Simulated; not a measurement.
At-, 86 electrons, occupied as [Rn]. All-electron calculation, scalar-relativistic Kohn-Sham, LDA (Slater exchange, Perdew-Wang correlation), spin-polarised, spherical densities, finite nucleus; Fermi nuclear charge, rms radius 5.5391 fm; Watson sphere of charge +1 and radius 5.7 bohr. Program: a radial shooting solver on a logarithmic mesh with Libxc functionals.

X-ray form factor f0, the Fourier transform of the density (f0(0) = 86):

sin(theta)/lambda (1/angstrom)  f0 (electrons)
0.05                                    84.375
0.1                                     80.470
0.15                                    75.893
0.2                                     71.487
0.25                                    67.434
0.3                                     63.696
0.4                                     56.952
0.5                                     51.048
0.6                                     45.962
0.8                                     37.924
1                                       31.808
1.25                                    25.769
1.5                                     21.203
2                                       15.842

Time and hardware: the run behind this needed 0.57 s of wall time on one thread (processor not recorded).
